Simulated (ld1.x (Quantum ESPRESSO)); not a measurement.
## californium (Cf): excitation energies, all-electron against TM

- Element: californium
- Generator: ld1.x (Quantum ESPRESSO) 7.5
- Type: norm-conserving Troullier–Martins (Kleinman–Bylander form)
- Functional: PBE
- Relativity: scalar-relativistic
- Frozen core: [Xe] 4f14 5d10
- Valence charge: 20
- Reference configuration: 5f10 6s2 6p6 6d0 7s2 7p0
- Partial waves: 6s (bound): rc 1.75 bohr; 6d (bound, empty): rc 4.20 bohr; 5f (bound): rc 0.95 bohr; 6p (bound): rc 2.10 bohr
- Local potential: the p channel
- Core correction: Bessel-smoothed model core inside 0.75 bohr

Occupied shells without a wave of their own: 7s. They enter only through the test configuration that unscreens the potential, and ld1.x also counts them in the model core charge.

Energies are relative to the spin-unpolarised reference configuration 5f10 6s2 6p6 6d0 7s2 7p0; without spin polarisation the order of configurations can differ from experiment. Not all tests gave a result: 2 of 7 tests not solved or not reliable. Left out of the table: 5f11 6s2 6p6 6d0 7s0 7p0 (solver errors, printed error -1.4 eV); 5f10 6s2 6p6 6d0 7s1.5 7p0 (solver errors, printed error -364 meV).

ld1.x takes every shell without a wave as core, so the model core holds the 7s electrons as well and exchange and correlation see them twice. This cancels in the reference configuration, but the file is broken for other ones, and its errors say nothing about a proper core correction.

```json
{"valence configuration": "5f10 6s2 6p6 6d0 7s1 7p0", "charge": "+1", "ΔE all-electron (eV)": "6.593", "error AE − PS (meV)": "-894"}
{"valence configuration": "5f10 6s2 6p6 6d0 7s0 7p0", "charge": "+2", "ΔE all-electron (eV)": "18.922", "error AE − PS (meV)": "-2475"}
{"valence configuration": "5f9 6s2 6p6 6d0 7s0 7p0", "charge": "+3", "ΔE all-electron (eV)": "44.416", "error AE − PS (meV)": "-3724"}
{"valence configuration": "5f10 6s2 6p6 6d0.5 7s1.5 7p0", "charge": "0", "ΔE all-electron (eV)": "1.604", "error AE − PS (meV)": "-287"}
{"valence configuration": "5f9 6s2 6p6 6d1 7s1 7p0", "charge": "+1", "ΔE all-electron (eV)": "12.328", "error AE − PS (meV)": "-1065"}
```

Levels in the configuration 5f10 6s2 6p6 6d0 7s1 7p0:

| level | all-electron (eV) | pseudo (eV) |
| --- | --- | --- |
| 5f | -10.687 | -11.260 |
| 6s | -62.968 | -63.530 |
| 6p | -30.799 | -31.325 |
| 7s | -9.352 | -10.578 |

These tests converged, but a pseudo level misses the all-electron one widely, so the file describes the atom poorly there or has found another state: 5f9 6s2 6p6 6d0 7s0 7p0: empty 7p by 11.1 eV.

The potential misses its own reference levels by up to 0.6 eV.

The run behind this took 3.2 s of wall time on one thread (processor not recorded).
